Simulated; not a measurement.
Lv, configuration [Rn] 5f14 6d10 7s2 7p4 (a chosen configuration; the ground configuration is not known).

All-electron calculation, scalar-relativistic Kohn-Sham, exchange-only B88, spin-polarised, spherical densities, point nucleus; open shells are filled with parallel spins first (spin-orbit coupling, left out, can overturn this in heavy ions). Program: a radial shooting solver on a logarithmic mesh with Libxc functionals.

Energy parts (hartree):
| part | energy |
|---|---|
| total | -51902.5650 |
| kinetic | 73401.3536 |
| electron-nucleus | -142692.9727 |
| Hartree | 18119.4169 |
| exchange | -730.3628 |

Orbitals (lengths in bohr, moments of r in powers of bohr; <r^-3> diverges for s and p1/2):
| orbital | occ. | eigenvalue (hartree) | <r^2> | <r^4> | <r^-3> | <r> |
|---|---|---|---|---|---|---|
| 1s up | 1 | -7888.620 | 0.0001203 | 4.719e-08 | - | 0.008997 |
| 1s down | 1 | -7888.620 | 0.0001203 | 4.719e-08 | - | 0.008997 |
| 2s up | 1 | -1637.999 | 0.001745 | 5.590e-06 | - | 0.03798 |
| 2s down | 1 | -1637.999 | 0.001745 | 5.590e-06 | - | 0.03798 |
| 2p up | 3 | -1179.777 | 0.001944 | 7.704e-06 | 138900 | 0.03967 |
| 2p down | 3 | -1179.777 | 0.001944 | 7.704e-06 | 138900 | 0.03967 |
| 3s up | 1 | -442.6205 | 0.01152 | 0.0002029 | - | 0.10000 |
| 3s down | 1 | -442.6201 | 0.01152 | 0.0002029 | - | 0.10000 |
| 3p up | 3 | -321.4000 | 0.01457 | 0.0003328 | 37180 | 0.1118 |
| 3p down | 3 | -321.3996 | 0.01457 | 0.0003328 | 37180 | 0.1118 |
| 3d up | 5 | -256.5560 | 0.01255 | 0.0002728 | 3061 | 0.1037 |
| 3d down | 5 | -256.5557 | 0.01255 | 0.0002728 | 3061 | 0.1037 |
| 4s up | 1 | -129.0054 | 0.05151 | 0.003782 | - | 0.2135 |
| 4s down | 1 | -129.0049 | 0.05151 | 0.003782 | - | 0.2135 |
| 4p up | 3 | -90.01773 | 0.06803 | 0.006672 | 10970 | 0.2447 |
| 4p down | 3 | -90.01725 | 0.06803 | 0.006672 | 10970 | 0.2447 |
| 4d up | 5 | -65.39644 | 0.07356 | 0.008150 | 855.4 | 0.2531 |
| 4d down | 5 | -65.39595 | 0.07356 | 0.008149 | 855.4 | 0.2531 |
| 4f up | 7 | -43.23881 | 0.06587 | 0.007234 | 200.7 | 0.2393 |
| 4f down | 7 | -43.23834 | 0.06587 | 0.007234 | 200.7 | 0.2393 |
| 5s up | 1 | -34.94801 | 0.1961 | 0.05317 | - | 0.4187 |
| 5s down | 1 | -34.94713 | 0.1961 | 0.05317 | - | 0.4187 |
| 5p up | 3 | -21.89384 | 0.2725 | 0.1039 | 3224 | 0.4929 |
| 5p down | 3 | -21.89303 | 0.2725 | 0.1039 | 3224 | 0.4929 |
| 5d up | 5 | -12.79560 | 0.3461 | 0.1737 | 225.0 | 0.5532 |
| 5d down | 5 | -12.79456 | 0.3461 | 0.1737 | 225.1 | 0.5532 |
| 5f up | 7 | -4.56557 | 0.4737 | 0.3613 | 40.55 | 0.6404 |
| 5f down | 7 | -4.56414 | 0.4736 | 0.3612 | 40.55 | 0.6404 |
| 6s up | 1 | -7.10294 | 0.7755 | 0.8334 | - | 0.8349 |
| 6s down | 1 | -7.10059 | 0.7756 | 0.8334 | - | 0.8349 |
| 6p up | 3 | -3.41924 | 1.233 | 2.168 | 711.5 | 1.051 |
| 6p down | 3 | -3.41710 | 1.232 | 2.158 | 711.7 | 1.050 |
| 6d up | 5 | -0.92897 | 2.280 | 8.294 | 33.05 | 1.414 |
| 6d down | 5 | -0.91921 | 2.239 | 7.913 | 33.53 | 1.403 |
| 7s up | 1 | -0.78691 | 4.275 | 27.18 | - | 1.952 |
| 7s down | 1 | -0.75583 | 4.169 | 25.82 | - | 1.928 |
| 7p up | 3 | -0.18317 | 10.87 | 197.6 | 62.68 | 3.077 |
| 7p down | 1 | -0.13273 | 11.64 | 244.3 | 62.35 | 3.158 |

The highest occupied level is 7p down at -3.612 eV. Summed over all electrons, <r^2> = 98.77 bohr^2, which gives a Langevin (diamagnetic) susceptibility term of -78.2 x 10^-6 cm^3/mol. Spin moment in Bohr magnetons: 2. The density falls to 0.001 e/bohr^3 at r = 4.96 bohr.

Time and hardware: the run behind this needed 0.47 s of wall time on one thread (processor not recorded).
